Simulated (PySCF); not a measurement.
Caution: the restricted solution is unstable towards spin-unrestricted or complex orbitals, so a lower solution exists.

Z-matrix (Å, degrees):
```
C
C 1 1.3432
H 2 1.0746 1 130.91
H 1 1.0876 2 126.74 3 0.00
C 1 1.5344 4 123.41 2 180.00
H 5 1.0729 1 127.16 4 0.00
Si 5 1.7011 6 147.57 1 180.00
H 7 1.4838 5 140.69 6 0.01
```
Charge 0, spin multiplicity 1.

### Question
Predict the HOMO, total energy, HOMO–LUMO gap, LUMO and dipole moment from B3LYP-D3(BJ)/def2-TZVP in PySCF.

### Answer

* **HOMO**: -4.82 eV
* **total energy**: -406.1504 Ha
* **HOMO–LUMO gap**: 2.52 eV
* **LUMO**: -2.30 eV
* **dipole moment**: 0.93 D
